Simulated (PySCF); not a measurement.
**[Pb(CO3)]2+ at several levels of theory**

Computed with PySCF 2.14.0 (density fitting, no spin-orbit coupling) at the geometry relaxed with PBE0:

```xyz
5
[Pb(CO3)]2+ (singlet)
Pb   -0.8717    0.0000   -1.0113
O     1.2640    0.0000    3.0139
O    -0.1797    0.0000    1.1546
C     0.1973    0.0000    2.3160
O    -0.2565    0.0000    3.5075
```

```csv
level,basis,state,HOMO (eV),gap (eV),charge on Pb1 (e),dipole about the centre of mass (D),largest force component (eV/Å)
PBE0,"Pb def2-SVP with ECP60, O def2-SVP, C def2-SVP",singlet,-19.26,4.86,1.74,0.39,0.01
PBE0,"Pb def2-TZVP with ECP60, O def2-TZVP, C def2-TZVP",singlet,-19.21,4.84,1.74,0.10,0.43
```

Charges are Mulliken's, which hang on the basis. The relaxation used the grid (50, 194), these runs (75, 302) or, all-electron (x2c bases, spin-free X2C Hamiltonian), (99, 590).

Q: A further run in the first row's basis gives HOMO (eV) -18.95, gap (eV) 4.19, charge on Pb1 (e) 1.72, dipole about the centre of mass (D) 0.23, largest force component (eV/Å) 0.83. Which level was it?
A. B3LYP
B. PBE

A: A. The others give HOMO -17.38 eV (PBE).

In the first row's basis the gap widens with exact exchange: 2.2 eV for PBE (none); 4.2 to 4.9 eV for B3LYP, PBE0 (a fixed share).

On relaxing from the template, bonds within or between ligands changed, so the formula names the start rather than the bonding at the end.

Time and hardware: 4 timed runs behind this (inputs of 5 atoms) took 1.8 to 6.3 s of wall time each, on 2 threads of Intel Xeon 6975P-C (Granite Rapids). The hosts were shared with other jobs, which can slow a run.
